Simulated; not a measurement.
All-electron atom: Br V in [Ar] 3d10 4s1 4p1 5p1 (not the ground configuration).

Method: scalar-relativistic Kohn-Sham, OLYP, spin-polarised, spherical densities, point nucleus; open shells are filled with parallel spins first; computed with a radial shooting solver on a logarithmic mesh with Libxc functionals.

Energy parts (hartree):
| part | energy |
|---|---|
| total | -2601.69093 |
| kinetic | 2658.23279 |
| electron-nucleus | -6203.15001 |
| Hartree | 1034.72457 |
| exchange-correlation | -91.49829 |

Orbitals (lengths in bohr, moments of r in powers of bohr; <r^-3> diverges for s and p1/2):
orbital,occ.,eigenvalue (hartree),<r^-3>,<1/r>,<r^2>
1s up,1,-491.7716,-,35.65,0.002461
1s down,1,-491.7612,-,35.65,0.002461
2s up,1,-66.10683,-,7.900,0.04234
2s down,1,-66.10030,-,7.899,0.04234
2p up,3,-58.60234,1357,7.731,0.03348
2p down,3,-58.59323,1357,7.730,0.03348
3s up,1,-11.09576,-,2.599,0.3481
3s down,1,-11.08516,-,2.599,0.3473
3p up,3,-8.72072,197.9,2.448,0.3698
3p down,3,-8.70777,198.2,2.450,0.3682
3d up,5,-4.79019,23.67,2.171,0.4182
3d down,5,-4.77104,23.83,2.179,0.4120
4s up,1,-2.74904,-,0.9124,2.404
4s down,0,-2.65755,-,0.8928,2.508
4p up,1,-2.16868,26.51,0.8164,2.965
4p down,0,-2.09830,24.38,0.7896,3.117
5p up,1,-0.96352,6.813,0.3790,13.40

The highest occupied level is 5p up at -26.219 eV. The configuration is held as typed, so some empty levels lie below it. Summed over all electrons, <r^2> = 26.12 bohr^2, which gives a Langevin (diamagnetic) susceptibility term of -20.7 x 10^-6 cm^3/mol. The density falls to 0.001 e/bohr^3 at r = 4.38 bohr. Spin moment in Bohr magnetons: 3.

Timing: the calculation behind this took 0.14 s on one thread (processor not recorded).
